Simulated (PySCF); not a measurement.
Bonds: Ga1-N2, Ga1-C15, Ga1-C22, Ga1-C29, N2-C3, N2-C4, N2-C5, C15-C16, C22-C23, C29-C30. C3 carries H6, H7, H8; C4 carries H9, H10, H11; C5 carries H12, H13, H14; C15 carries H17, H18; C16 carries H19, H20, H21; C22 carries H24, H25; C23 carries H26, H27, H28; C29 carries H31, H32; C30 carries H33, H34, H35.

Geometry: PBE0-D3(BJ)/def2-SVP; GIAO absolute shieldings from PySCF 2.14, gas phase, non-relativistic, averaged over equivalent atoms.

At PBE/pcSseg-1 (pcSseg-2 on Ga) (353 basis functions):
```json
{"atoms": "Ga1", "σ (ppm)": "1278.2"}
{"atoms": "N2", "σ (ppm)": "208.5"}
{"atoms": "C3/C4/C5", "σ (ppm)": "131.1"}
{"atoms": "C16/C23/C30", "σ (ppm)": "166.2"}
{"atoms": "C15/C22/C29", "σ (ppm)": "175.3"}
{"atoms": "H6/H7/H8/H9/H10/H11/H12/H13/H14", "σ (ppm)": "29.02"}
{"atoms": "H19/H20/H21/H26/H27/H28/H33/H34/H35", "σ (ppm)": "29.97"}
{"atoms": "H17/H18/H24/H25/H31/H32", "σ (ppm)": "30.83"}
```

Q: Estimate the result of repeating the calculation with B3LYP/pcSseg-1 (pcSseg-2 on Ga).

A: 
```json
{"atoms": "Ga1", "σ at B3LYP/pcSseg-1 (pcSseg-2 on Ga)": "1322.1", "change": "+43.9"}
{"atoms": "N2", "σ at B3LYP/pcSseg-1 (pcSseg-2 on Ga)": "212.2", "change": "+3.7"}
{"atoms": "C3/C4/C5", "σ at B3LYP/pcSseg-1 (pcSseg-2 on Ga)": "131.0", "change": "-0.1"}
{"atoms": "C16/C23/C30", "σ at B3LYP/pcSseg-1 (pcSseg-2 on Ga)": "165.4", "change": "-0.8"}
{"atoms": "C15/C22/C29", "σ at B3LYP/pcSseg-1 (pcSseg-2 on Ga)": "175.3", "change": "+0.0"}
{"atoms": "H6/H7/H8/H9/H10/H11/H12/H13/H14", "σ at B3LYP/pcSseg-1 (pcSseg-2 on Ga)": "29.24", "change": "+0.22"}
{"atoms": "H19/H20/H21/H26/H27/H28/H33/H34/H35", "σ at B3LYP/pcSseg-1 (pcSseg-2 on Ga)": "30.19", "change": "+0.22"}
{"atoms": "H17/H18/H24/H25/H31/H32", "σ at B3LYP/pcSseg-1 (pcSseg-2 on Ga)": "31.16", "change": "+0.33"}
```

The largest change is at Ga1 (Ga bonded to 3 C, N). Cost: 353 basis functions. The order of the carbon signals is the same at both levels.

Relativistic effects, spin–orbit coupling among them, are left out; they matter for Ga and for the light atoms bonded to it.

Wall time of the runs with 35 atoms in the input: B3LYP/pcSseg-1 Ga:pcSseg-2 NMR shielding, 2.1 min; PBE/pcSseg-1 Ga:pcSseg-2 NMR shielding, 2.2 min. They ran on 2 threads of Intel Xeon Platinum 8488C. Each time covers all that its run computed. The hosts were shared with other jobs, which can slow a run.
